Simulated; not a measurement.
Correlation energies from several functionals, in hartree. Species: Hg77+ [He] 2s1; Th4+ [Rn]; Rf2+ [Rn] 5f14 7s2; P3+ [Ne] 3s2; Ne [Ne]. Method: non-relativistic Kohn-Sham, exchange-only LDA, spin-polarised, spherical densities, point nucleus; computed with a radial shooting solver on a logarithmic mesh with Libxc functionals. Every spin shell is full or empty, so the densities are truly spherical. Functionals are evaluated on that one density, not self-consistently.

functional      Hg77+     Th4+     Rf2+       P3+        Ne
PW92         -0.40182  -9.2435  -11.117  -0.99945  -0.73854
Wigner       -0.11997  -4.6798  -5.5501  -0.62887  -0.51439
Chachiyo     -0.39920  -9.1485  -11.008  -0.98226  -0.72302
PBE         -0.058712  -5.4518  -6.6899  -0.44034  -0.34542
PBEsol      -0.077988  -6.0955  -7.4462  -0.52334  -0.40698
P86          -0.34064  -6.1282  -7.4905  -0.50636  -0.38368
OP (B88)    -0.092160  -4.6806  -5.6225  -0.49123  -0.37635
revTPSS     -0.059087  -5.4913  -6.7348  -0.45694  -0.35976
r2SCAN      -0.063701  -5.4991  -6.7704  -0.45105  -0.34572

Time and hardware: 5 timed runs behind this took 0.08 to 0.49 s of wall time each (median 0.16 s), on one thread (processor not recorded).
